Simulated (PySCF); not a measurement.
Field gradients from PBE0/pcSseg-1 densities (PySCF, non-relativistic) at GFN2-xTB geometries, isolated species, one conformer each; χzz is the principal value of largest magnitude, with Q(14N) = 0.02044 b, Q(35Cl) = −0.0817 b. GFN2-xTB bond lengths can be off by several hundredths of an ångström, more for odd bonds, and the gradients follow them. With a basis this small, the couplings can be 20 % off.

Problem. Rank these 14N sites by the size of the quadrupole coupling, smallest first.
A. N8 (ring nitrogen) in `[CH3:1][O:2][c:3]1[c:4]([SiH3:5])[n:6]([CH3:7])[n:8][n+:9]1[CH3:10]`
B. N2 (pyrrole-type nitrogen) in `[CH3:1][n:2]1[n:3][cH:4][c:5]([F:6])[n:7]1`
C. The nitrile nitrogen of `N#CC1=C[C@@H]2C=C[C@H]1[C@H]2F`
D. The cyano nitrogen of `CC1=C[SiH2]CC=C[Si@H]1C#N`
E. N5 (pyrrole-type nitrogen) in `[F:1][c:2]1[n:3][n:4][n:5]2[cH:6][cH:7][cH:8][cH:9][c:10]12`
F. N4 (hydrazine nitrogen) in `[CH3:1][CH2:2][CH2:3][NH:4][NH:5][CH2:6][C:7]([F:8])([F:9])[F:10]`

Solution. E (1.825 MHz), B (3.731 MHz), A (4.365 MHz), C (4.635 MHz), D (5.535 MHz), F (7.037 MHz).

Problem. Rank these 35Cl sites by the size of the quadrupole coupling, smallest first.
A. The chlorine bonded to C of `C/C=C(/OC)C(=O)Cl`
B. Cl1 (alkyl chlorine) in `[Cl:1][CH2:2][Si@H:3]([Cl:4])[CH2:5][CH:6]1[CH2:7][CH2:8]1`
C. Cl8 (alkyl chlorine) in `[CH2:1]=[CH:2][SiH2:3][C@:4]([CH3:5])([Cl:6])[CH2:7][Cl:8]`

Solution. A (64.64 MHz), C (73.66 MHz), B (77.04 MHz).

All sites together:

| nucleus | site | Vzz (au) | η | χzz (MHz) |
| --- | --- | --- | --- | --- |
| 14N | N8 (ring nitrogen) in [CH3:1][O:2][c:3]1[c:4]([SiH3:5])[n:6]([CH3:7])[n:8][n+:9]1[CH3:10] | -0.909 | 0.86 | -4.365 |
| 14N | the nitrile nitrogen of N#CC1=C[C@@H]2C=C[C@H]1[C@H]2F | -0.965 | 0.05 | -4.635 |
| 14N | the cyano nitrogen of CC1=C[SiH2]CC=C[Si@H]1C#N | -1.152 | 0.01 | -5.535 |
| 14N | N4 (hydrazine nitrogen) in [CH3:1][CH2:2][CH2:3][NH:4][NH:5][CH2:6][C:7]([F:8])([F:9])[F:10] | -1.465 | 0.40 | -7.037 |
| 14N | N2 (pyrrole-type nitrogen) in [CH3:1][n:2]1[n:3][cH:4][c:5]([F:6])[n:7]1 | -0.777 | 0.45 | -3.731 |
| 14N | N5 (pyrrole-type nitrogen) in [F:1][c:2]1[n:3][n:4][n:5]2[cH:6][cH:7][cH:8][cH:9][c:10]12 | -0.380 | 0.57 | -1.825 |
| 35Cl | Cl1 (alkyl chlorine) in [Cl:1][CH2:2][Si@H:3]([Cl:4])[CH2:5][CH:6]1[CH2:7][CH2:8]1 | 4.013 | 0.03 | -77.04 |
| 35Cl | Cl8 (alkyl chlorine) in [CH2:1]=[CH:2][SiH2:3][C@:4]([CH3:5])([Cl:6])[CH2:7][Cl:8] | 3.837 | 0.04 | -73.66 |
| 35Cl | the chlorine bonded to C of C/C=C(/OC)C(=O)Cl | 3.367 | 0.36 | -64.64 |

Time and hardware: 9 timed runs behind this (PBE0/pcSseg-1 NMR shielding; inputs of 11 to 22 atoms) took 10 s to 1.7 min of wall time each (median 56 s), on one thread of various Arm Neoverse and Intel Xeon processors (where recorded). Some hosts were shared with other jobs, which can slow a run.
